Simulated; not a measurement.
Nudged elastic band run: C4H13AlSi

Input:

```yaml
crystal:
  periodic: [false, false, false]
  atoms:
    - { symbol: C, position_ang: [0.020312, 0.118339, -2.446338] }
    - { symbol: C, position_ang: [1.123549, 0.156402, -1.332109] }
    - { symbol: Al, position_ang: [0.559464, -0.673399, 0.332424] }
    - { symbol: C, position_ang: [1.274298, -2.415641, 0.765671] }
    - { symbol: Si, position_ang: [-0.942715, 0.37273, 1.754507] }
    - { symbol: C, position_ang: [-1.526352, 2.099735, 1.215687] }
    - { symbol: H, position_ang: [0.365764, 0.605447, -3.382622] }
    - { symbol: H, position_ang: [-0.262837, -0.923522, -2.706909] }
    - { symbol: H, position_ang: [-0.903278, 0.645135, -2.125889] }
    - { symbol: H, position_ang: [1.398895, 1.220497, -1.169525] }
    - { symbol: H, position_ang: [2.032767, -0.335945, -1.73629] }
    - { symbol: H, position_ang: [0.889522, -2.834774, 1.713277] }
    - { symbol: H, position_ang: [2.378025, -2.389446, 0.850882] }
    - { symbol: H, position_ang: [1.047585, -3.153662, -0.028138] }
    - { symbol: H, position_ang: [-0.387775, 0.525548, 3.101121] }
    - { symbol: H, position_ang: [-2.151184, -0.432133, 1.945688] }
    - { symbol: H, position_ang: [-0.681158, 2.805192, 1.112952] }
    - { symbol: H, position_ang: [-2.048058, 2.070874, 0.241256] }
    - { symbol: H, position_ang: [-2.228625, 2.534222, 1.950854] }
basis:
  gaussian: { orbitals: STO-3G }
hamiltonian:
  xc: revpbe
neb:
  order_check: false
  images: 7
  f_tol: 0.05
  max_iterations: 45
  optimiser: lbfgs
  climbing: immediate
  final_atoms:
    - { symbol: C, position_ang: [0.22487626, 0.004114, -2.91097519] }
    - { symbol: C, position_ang: [1.28101732, -0.08072765, -1.75646295] }
    - { symbol: Al, position_ang: [0.51558205, -0.29937856, 0.01741856] }
    - { symbol: C, position_ang: [1.01197139, -1.86666383, 1.03190154] }
    - { symbol: Si, position_ang: [-0.93900238, 1.29256734, 0.86719194] }
    - { symbol: C, position_ang: [-1.59629264, 0.92689041, 2.61304393] }
    - { symbol: H, position_ang: [0.70932785, 0.1503453, -3.89939056] }
    - { symbol: H, position_ang: [-0.38145788, -0.92331492, -2.98012651] }
    - { symbol: H, position_ang: [-0.4773115, 0.850514, -2.76030981] }
    - { symbol: H, position_ang: [1.89163946, 0.84749336, -1.79306506] }
    - { symbol: H, position_ang: [1.98070932, -0.90983972, -1.99016016] }
    - { symbol: H, position_ang: [0.57089803, -1.90218927, 2.04447355] }
    - { symbol: H, position_ang: [2.10960207, -1.94064634, 1.15627205] }
    - { symbol: H, position_ang: [0.70115043, -2.79489067, 0.51427465] }
    - { symbol: H, position_ang: [-2.11332845, 1.4758321, 0.01249311] }
    - { symbol: H, position_ang: [-0.31842396, 2.61724576, 0.9281985] }
    - { symbol: H, position_ang: [-2.13535906, -0.03760873, 2.65416858] }
    - { symbol: H, position_ang: [-0.77840058, 0.87571938, 3.35524399] }
    - { symbol: H, position_ang: [-2.29899873, 1.71013703, 2.95230882] }
  initial_path:
    images:
      - { positions_ang: [[0.020312, 0.118339, -2.446338], [1.123549, 0.156402, -1.332109], [0.559464, -0.673399, 0.332424], [1.274298, -2.415641, 0.765671], [-0.942715, 0.37273, 1.754507], [-1.526352, 2.099735, 1.215687], [0.365764, 0.605447, -3.382622], [-0.262837, -0.923522, -2.706909], [-0.903278, 0.645135, -2.125889], [1.398895, 1.220497, -1.169525], [2.032767, -0.335945, -1.73629], [0.889522, -2.834774, 1.713277], [2.378025, -2.389446, 0.850882], [1.047585, -3.153662, -0.028138], [-0.387775, 0.525548, 3.101121], [-2.151184, -0.432133, 1.945688], [-0.681158, 2.805192, 1.112952], [-2.048058, 2.070874, 0.241256], [-2.228625, 2.534222, 1.950854]] }
      - { positions_ang: [[0.1282546, 0.23545477, -2.42932913], [1.20702773, 0.1278466, -1.36275356], [0.57144365, -0.64528931, 0.3109689], [1.15123126, -2.44133654, 0.76104761], [-0.80303608, 0.52020175, 1.7418049], [-1.69688531, 1.86679192, 1.2356126], [0.50948153, 0.69242722, -3.36951693], [-0.27680825, -0.71779427, -2.68928977], [-0.68650842, 0.87151762, -2.06445983], [1.61009113, 1.11529884, -1.17650828], [2.00768354, -0.45818015, -1.78342598], [0.72572189, -2.78846393, 1.72231091], [2.21665082, -2.48752397, 0.8389665], [0.82750427, -3.13472913, -0.02238835], [-0.21835178, 0.96469734, 2.7209418], [-1.67651924, -0.19047305, 2.22934641], [-1.09215959, 2.46712111, 0.88788049], [-2.21835172, 1.60849088, 0.55677368], [-2.328271, 2.38954129, 1.94851703]] }
      - { positions_ang: [[0.23619719, 0.35257054, -2.41232027], [1.29050647, 0.09929119, -1.39339811], [0.58342329, -0.61717963, 0.28951381], [1.02816452, -2.46703209, 0.75642422], [-0.66335717, 0.6676735, 1.7291028], [-1.86741861, 1.63384884, 1.2555382], [0.65319905, 0.77940745, -3.35641187], [-0.29077949, -0.51206654, -2.67167053], [-0.46973883, 1.09790024, -2.00303066], [1.82128725, 1.01010067, -1.18349157], [1.98260007, -0.58041529, -1.83056196], [0.56192177, -2.74215386, 1.73134483], [2.05527665, -2.58560194, 0.827051], [0.60742353, -3.11579625, -0.01663869], [-0.04892857, 1.40384668, 2.3407626], [-1.20185448, 0.05118691, 2.51300481], [-1.50316119, 2.12905023, 0.66280898], [-2.38864544, 1.14610777, 0.87229135], [-2.427917, 2.24486057, 1.94618006]] }
      - { positions_ang: [[0.34413979, 0.46968632, -2.3953114], [1.3739852, 0.07073579, -1.42404267], [0.59540294, -0.58906994, 0.26805871], [0.90509778, -2.49272763, 0.75180083], [-0.52367825, 0.81514525, 1.7164007], [-2.03795192, 1.40090576, 1.2754638], [0.79691658, 0.86638767, -3.3433068], [-0.30475074, -0.30633881, -2.6540513], [-0.25296925, 1.32428286, -1.94160149], [2.03248338, 0.90490251, -1.19047485], [1.95751661, -0.70265044, -1.87769794], [0.39812166, -2.69584378, 1.74037874], [1.89390247, -2.68367991, 0.8151355], [0.3873428, -3.09686338, -0.01088904], [0.12049465, 1.84299602, 1.9605834], [-0.72718972, 0.29284686, 2.79666322], [-1.91416278, 1.79097934, 0.43773747], [-2.55893917, 0.68372465, 1.18780903], [-2.52756301, 2.10017986, 1.94384308]] }
      - { positions_ang: [[0.45208238, 0.58680209, -2.37830253], [1.45746393, 0.04218039, -1.45468723], [0.60738259, -0.56096026, 0.24660362], [0.78203103, -2.51842318, 0.74717744], [-0.38399934, 0.962617, 1.7036986], [-2.20848523, 1.16796268, 1.29538941], [0.94063411, 0.95336789, -3.33020173], [-0.31872199, -0.10061108, -2.63643207], [-0.03619967, 1.55066548, -1.88017232], [2.2436795, 0.79970435, -1.19745813], [1.93243314, -0.82488559, -1.92483392], [0.23432155, -2.64953371, 1.74941266], [1.7325283, -2.78175788, 0.80321999], [0.16726206, -3.0779305, -0.00513938], [0.28991786, 2.28214537, 1.5804042], [-0.25252496, 0.53450681, 3.08032163], [-2.32516438, 1.45290845, 0.21266596], [-2.72923289, 0.22134154, 1.5033267], [-2.62720901, 1.95549914, 1.94150611]] }
      - { positions_ang: [[0.39528085, 0.44113007, -2.5114707], [1.41335228, 0.01145338, -1.53013116], [0.58443245, -0.49556483, 0.18930735], [0.83951612, -2.35548334, 0.81835846], [-0.5227501, 1.04510459, 1.49457194], [-2.05543708, 1.10769462, 1.62480304], [0.88280755, 0.75261225, -3.47249894], [-0.33440596, -0.30628704, -2.72235568], [-0.14647763, 1.37562761, -2.10020669], [2.15566949, 0.8116516, -1.34635986], [1.94450219, -0.84612412, -1.94116548], [0.31846567, -2.4626976, 1.82317788], [1.82679674, -2.57148, 0.89148301], [0.30073415, -3.00717054, 0.12471413], [-0.31089372, 2.08056705, 1.18842643], [-0.26899971, 1.05519155, 2.54229085], [-2.27771305, 1.08027916, 0.82304162], [-2.24152481, 0.384936, 1.96630603], [-2.54515644, 1.89415861, 2.19420679]] }
      - { positions_ang: [[0.33847932, 0.29545805, -2.64463886], [1.36924063, -0.01927363, -1.60557509], [0.56148232, -0.43016941, 0.13201109], [0.89700121, -2.19254351, 0.88953949], [-0.66150086, 1.12759217, 1.28544527], [-1.90238893, 1.04742655, 1.95421667], [0.82498098, 0.5518566, -3.61479615], [-0.35008993, -0.511963, -2.80827929], [-0.25675559, 1.20058974, -2.32024107], [2.06765948, 0.82359886, -1.4952616], [1.95657123, -0.86736265, -1.95749704], [0.40260979, -2.27586149, 1.89694311], [1.92106518, -2.36120211, 0.97974602], [0.43420624, -2.93641059, 0.25456764], [-0.91170529, 1.87898873, 0.79644866], [-0.28547446, 1.57587628, 2.00426006], [-2.23026172, 0.70764986, 1.43341727], [-1.75381673, 0.54853046, 2.42928535], [-2.46310387, 1.83281809, 2.44690747]] }
      - { positions_ang: [[0.28167779, 0.14978603, -2.77780703], [1.32512897, -0.05000064, -1.68101902], [0.53853218, -0.36477398, 0.07471483], [0.9544863, -2.02960367, 0.96072052], [-0.80025162, 1.21007976, 1.07631861], [-1.74934078, 0.98715848, 2.2836303], [0.76715442, 0.35110095, -3.75709335], [-0.36577391, -0.71763896, -2.8942029], [-0.36703355, 1.02555187, -2.54027544], [1.97964947, 0.83554611, -1.64416333], [1.96864028, -0.88860118, -1.9738286], [0.48675391, -2.08902538, 1.97070833], [2.01533363, -2.15092423, 1.06800904], [0.56767834, -2.86565063, 0.38442114], [-1.51251687, 1.67741041, 0.40447088], [-0.30194921, 2.09656102, 1.46622928], [-2.18281039, 0.33502057, 2.04379292], [-1.26610866, 0.71212492, 2.89226467], [-2.3810513, 1.77147756, 2.69960814]] }
      - { positions_ang: [[0.22487626, 0.004114, -2.91097519], [1.28101732, -0.08072765, -1.75646295], [0.51558205, -0.29937856, 0.01741856], [1.01197139, -1.86666383, 1.03190154], [-0.93900238, 1.29256734, 0.86719194], [-1.59629264, 0.92689041, 2.61304393], [0.70932785, 0.1503453, -3.89939056], [-0.38145788, -0.92331492, -2.98012651], [-0.4773115, 0.850514, -2.76030981], [1.89163946, 0.84749336, -1.79306506], [1.98070932, -0.90983972, -1.99016016], [0.57089803, -1.90218927, 2.04447355], [2.10960207, -1.94064634, 1.15627205], [0.70115043, -2.79489067, 0.51427465], [-2.11332845, 1.4758321, 0.01249311], [-0.31842396, 2.61724576, 0.9281985], [-2.13535906, -0.03760873, 2.65416858], [-0.77840058, 0.87571938, 3.35524399], [-2.29899873, 1.71013703, 2.95230882]] }
```

Command:

```bash
$ dft run input.yaml --threads 1 --pin off --max-ram 2048MiB --backend cpu --events-out ev --progress --plain --runs-dir out
```

Output, in part (warnings, iteration lines, the closing report on the highest movable image, with atoms numbered from 0):

```
NEB end point (image 0): max|allowed force component| = 1.447e-2 eV/Å (the criterion of neb.relax_end_points is 1.000e-2)
NEB end point (image 8): max|allowed force component| = 1.378e-2 eV/Å (the criterion of neb.relax_end_points is 1.000e-2)
NEB iter   1: max|band force component| = 5.111e1 eV/Å  barrier→ = 37.5201 eV  barrier← = 37.5204 eV  CI = image 6  Δτ_max = 0.2000 Å  (195 SCF iters)
NEB iter   2: max|band force component| = 1.161e1 eV/Å  barrier→ = 11.3742 eV  barrier← = 11.3746 eV  CI = image 6  Δτ_max = 0.0819 Å  (167 SCF iters)
NEB iter   3: max|band force component| = 7.137e0 eV/Å  barrier→ = 7.5794 eV  barrier← = 7.5797 eV  CI = image 6  Δτ_max = 0.1290 Å  (165 SCF iters)
NEB iter   4: max|band force component| = 6.747e0 eV/Å  barrier→ = 4.1680 eV  barrier← = 4.1684 eV  CI = image 6  Δτ_max = 0.1648 Å  (167 SCF iters)
NEB iter   5: max|band force component| = 5.435e0 eV/Å  barrier→ = 1.8171 eV  barrier← = 1.8174 eV  CI = image 6  Δτ_max = 0.1483 Å  (168 SCF iters)
NEB iter   6: max|band force component| = 2.608e0 eV/Å  barrier→ = 0.9301 eV  barrier← = 0.9304 eV  CI = image 6  Δτ_max = 0.0728 Å  (166 SCF iters)
NEB iter   7: max|band force component| = 1.631e0 eV/Å  barrier→ = 0.4089 eV  barrier← = 0.4092 eV  CI = image 6  Δτ_max = 0.0874 Å  (167 SCF iters)
NEB iter   8: max|band force component| = 1.250e0 eV/Å  barrier→ = 0.1512 eV  barrier← = 0.1515 eV  CI = image 6  Δτ_max = 0.0237 Å  (168 SCF iters)
NEB iter   9: max|band force component| = 8.074e-1 eV/Å  barrier→ = 0.1019 eV  barrier← = 0.1022 eV  CI = image 6  Δτ_max = 0.0084 Å  (169 SCF iters)
NEB iter  10: max|band force component| = 4.483e-1 eV/Å  barrier→ = 0.0790 eV  barrier← = 0.0793 eV  CI = image 6  Δτ_max = 0.0217 Å  (138 SCF iters)
NEB iter  11: max|band force component| = 2.712e-1 eV/Å  barrier→ = 0.0543 eV  barrier← = 0.0546 eV  CI = image 6  Δτ_max = 0.0279 Å  (146 SCF iters)
NEB iter  12: max|band force component| = 3.517e-1 eV/Å  barrier→ = 0.0383 eV  barrier← = 0.0386 eV  CI = image 6  Δτ_max = 0.0062 Å  (148 SCF iters)
NEB iter  13: max|band force component| = 1.726e-1 eV/Å  barrier→ = 0.0324 eV  barrier← = 0.0328 eV  CI = image 6  Δτ_max = 0.0047 Å  (129 SCF iters)
NEB iter  14: max|band force component| = 1.653e-1 eV/Å  barrier→ = 0.0293 eV  barrier← = 0.0296 eV  CI = image 6  Δτ_max = 0.0193 Å  (123 SCF iters)
NEB iter  15: max|band force component| = 2.321e-1 eV/Å  barrier→ = 0.0214 eV  barrier← = 0.0218 eV  CI = image 6  Δτ_max = 0.0036 Å  (149 SCF iters)
NEB iter  16: max|band force component| = 1.116e-1 eV/Å  barrier→ = 0.0199 eV  barrier← = 0.0203 eV  CI = image 6  Δτ_max = 0.0023 Å  (114 SCF iters)
NEB iter  17: max|band force component| = 1.108e-1 eV/Å  barrier→ = 0.0189 eV  barrier← = 0.0193 eV  CI = image 6  Δτ_max = 0.0127 Å  (110 SCF iters)
NEB iter  18: max|band force component| = 9.930e-2 eV/Å  barrier→ = 0.0163 eV  barrier← = 0.0167 eV  CI = image 6  Δτ_max = 0.0156 Å  (130 SCF iters)
NEB iter  19: max|band force component| = 3.693e-1 eV/Å  barrier→ = 0.0170 eV  barrier← = 0.0173 eV  CI = image 6  Δτ_max = 0.0063 Å  (138 SCF iters)
NEB iter  20: max|band force component| = 5.734e-2 eV/Å  barrier→ = 0.0138 eV  barrier← = 0.0141 eV  CI = image 6  Δτ_max = 0.0010 Å  (118 SCF iters)
NEB iter  21: max|band force component| = 1.076e-1 eV/Å  barrier→ = 0.0135 eV  barrier← = 0.0138 eV  CI = image 2  Δτ_max = 0.0016 Å  (110 SCF iters)
NEB iter  22: max|band force component| = 8.376e-2 eV/Å  barrier→ = 0.0134 eV  barrier← = 0.0137 eV  CI = image 2  Δτ_max = 0.0109 Å  (108 SCF iters)
NEB iter  23: max|band force component| = 4.899e-2 eV/Å  barrier→ = 0.0130 eV  barrier← = 0.0134 eV  CI = image 2  Δτ_max = 0.0000 Å  (276 SCF iters)
Total energy: -18610.16253420 eV, -683.9108587105 hartree
Atom 0 at     0.205639     0.382521    -2.429980 Å, force     0.010843     0.000883     0.002551 eV/Å
Atom 1 at     1.318350     0.089119    -1.364991 Å, force    -0.015718    -0.007542     0.031140 eV/Å
Atom 2 at     0.636674    -0.636719     0.306881 Å, force    -0.006250    -0.008799     0.021515 eV/Å
Atom 3 at     1.020601    -2.479134     0.747886 Å, force     0.001488     0.011582    -0.007243 eV/Å
Atom 4 at    -0.578383     0.616083     1.834831 Å, force     0.013656    -0.006666     0.003904 eV/Å
Atom 5 at    -1.961381     1.720835     1.141243 Å, force     0.007364    -0.012207    -0.009353 eV/Å
Atom 6 at     0.635741     0.796982    -3.366457 Å, force    -0.007408    -0.001567     0.008239 eV/Å
Atom 7 at    -0.348775    -0.538826    -2.706689 Å, force    -0.001005     0.008051     0.003752 eV/Å
Atom 8 at    -0.535125     1.119473    -2.055029 Å, force     0.000208    -0.009124    -0.004543 eV/Å
Atom 9 at     1.867536     1.038175    -1.183070 Å, force    -0.011523    -0.015082     0.001089 eV/Å
Atom 10 at     2.054486    -0.604585    -1.822987 Å, force    -0.009724     0.013116     0.007501 eV/Å
Atom 11 at     0.579232    -2.789206     1.713234 Å, force     0.021666    -0.025075    -0.024865 eV/Å
Atom 12 at     2.110237    -2.663187     0.818303 Å, force    -0.005988    -0.012043    -0.010863 eV/Å
Atom 13 at     0.638465    -3.178533    -0.020725 Å, force     0.013811     0.007108    -0.002387 eV/Å
Atom 14 at     0.302216     1.494588     2.609193 Å, force    -0.005706     0.005527    -0.009110 eV/Å
Atom 15 at    -1.210830    -0.243378     2.837124 Å, force    -0.000124     0.023448     0.004954 eV/Å
Atom 16 at    -1.578776     2.452857     0.406235 Å, force    -0.005313    -0.001910     0.000610 eV/Å
Atom 17 at    -2.747935     1.126856     0.639256 Å, force     0.014145     0.016457    -0.004013 eV/Å
Atom 18 at    -2.449774     2.291679     1.952240 Å, force    -0.014422     0.013844    -0.012877 eV/Å
Dipole moment:     0.088995    -0.063932    -0.104526 e Å
```

The forces met the threshold. Beside the main top the profile has a ripple of under 15 meV (maxima at images 2, 6), which may be a very shallow well or noise. The order of the stationary point at the top wasn't checked. Limits of this set-up: minimal basis.

Final band (atoms are numbered from 1 in the order of the input):

```
image  path coordinate (Å)  energy (kJ/mol)  dihedral C4–Al3–Si5–H16 (°)
    0                 0.00              0.0                          -60
    1                 1.48              0.7                          -37
    2                 2.95              1.3                          -14
    3                 4.42              1.0                            8
    4                 5.88              0.7                           30
    5                 7.34              0.8                           52
    6                 8.78              1.2                           76
    7                10.22              0.8                          101
    8                11.63              0.0                          121
```

The run took 9.5 min on 1 thread of Arm Neoverse V2, with other jobs on the host, peak memory 0.23 GiB.
